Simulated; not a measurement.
An input meant for Ga₆As₆H₁₈, a cluster cut from wurtzite GaAs (hydrogen-capped) (charge 0, singlet).

```yaml
crystal:
  periodic: [false, false, false]
  atoms:
    - {symbol: As, position_ang: [-0.003492, -2.184580, -1.928768]}
    - {symbol: Ga, position_ang: [-2.196875, -1.268737, -1.108399]}
    - {symbol: Ga, position_ang: [0.002134, -2.557021, 2.079718]}
    - {symbol: As, position_ang: [-1.897339, -1.095694, 1.313160]}
    - {symbol: As, position_ang: [-1.891734, 1.088717, -1.928646]}
    - {symbol: Ga, position_ang: [-2.215253, 1.280568, 2.076971]}
    - {symbol: Ga, position_ang: [2.192991, -1.268892, -1.116054]}
    - {symbol: As, position_ang: [1.900352, -1.097515, 1.306584]}
    - {symbol: As, position_ang: [1.886071, 1.089334, -1.933071]}
    - {symbol: Ga, position_ang: [-0.002182, 2.532813, -1.111608]}
    - {symbol: Ga, position_ang: [2.219083, 1.278052, 2.071762]}
    - {symbol: As, position_ang: [0.001551, 2.191575, 1.310649]}
    - {symbol: H, position_ang: [-0.003308, -3.679715, -1.646700]}
    - {symbol: H, position_ang: [-0.006455, -2.263331, -3.454242]}
    - {symbol: H, position_ang: [-3.420659, -1.974816, -1.806577]}
    - {symbol: H, position_ang: [0.000044, -3.850105, 1.159383]}
    - {symbol: H, position_ang: [0.006269, -2.590311, 3.656635]}
    - {symbol: H, position_ang: [-3.163311, -1.827412, 1.759586]}
    - {symbol: H, position_ang: [-1.953100, 1.123966, -3.454456]}
    - {symbol: H, position_ang: [-3.187555, 1.837192, -1.654686]}
    - {symbol: H, position_ang: [-3.329553, 1.927067, 1.149884]}
    - {symbol: H, position_ang: [-2.250067, 1.303676, 3.653560]}
    - {symbol: H, position_ang: [3.414904, -1.974563, -1.817819]}
    - {symbol: H, position_ang: [3.167670, -1.828625, 1.750061]}
    - {symbol: H, position_ang: [1.946757, 1.126437, -3.458912]}
    - {symbol: H, position_ang: [3.182120, 1.837532, -1.658519]}
    - {symbol: H, position_ang: [-0.002519, 3.945078, -1.811300]}
    - {symbol: H, position_ang: [2.256442, 1.298112, 3.648649]}
    - {symbol: H, position_ang: [3.333249, 1.924560, 1.144218]}
    - {symbol: H, position_ang: [0.003965, 3.654737, 1.753936]}
basis:
  gaussian: {orbitals: def2-SVPD, fitting: {mean_field: def2-universal-jkfit}}
hamiltonian: {xc: {name: r2SCAN50}, dispersion: d4}
charge: 1
```

```sh
$ dft run in.yaml --threads 2 --pin off --events-out ev --progress --plain --max-ram 32768MiB --backend cuda --devices 0, --max-vram 18GiB
```

Question: Predict how the program answers.

Answer: The input was rejected before any iteration. The input holds a key that doesn't belong there (the charge goes under total_charge).
```
Error: YAML parse error: error: line 37 column 1: unknown field `charge`, expected one of crystal, accuracy, basis, kpoints, hamiltonian, magnetization, projection, total_charge, correlation, batch, efield, external_charges, scf, relax, neb, saddle, md, ramp, phonons, dielectric, real_time, elastic, magnetic_configurations, gw, evaluate, workflow, output, checkpoint, execution
35 |   gaussian: {orbitals: def2-SVPD, fitting: {mean_field: def2-univ…
36 | hamiltonian: {xc: {name: r2SCAN50}, dispersion: d4}
37 | charge: 1
```

Timing: the run behind this (30 atoms in its input) lasted 0.05 s of wall time on one NVIDIA H100 GPU, with 2 threads of AMD EPYC 7R13. The host and GPU were shared, so the time is rough. The program was a development build.
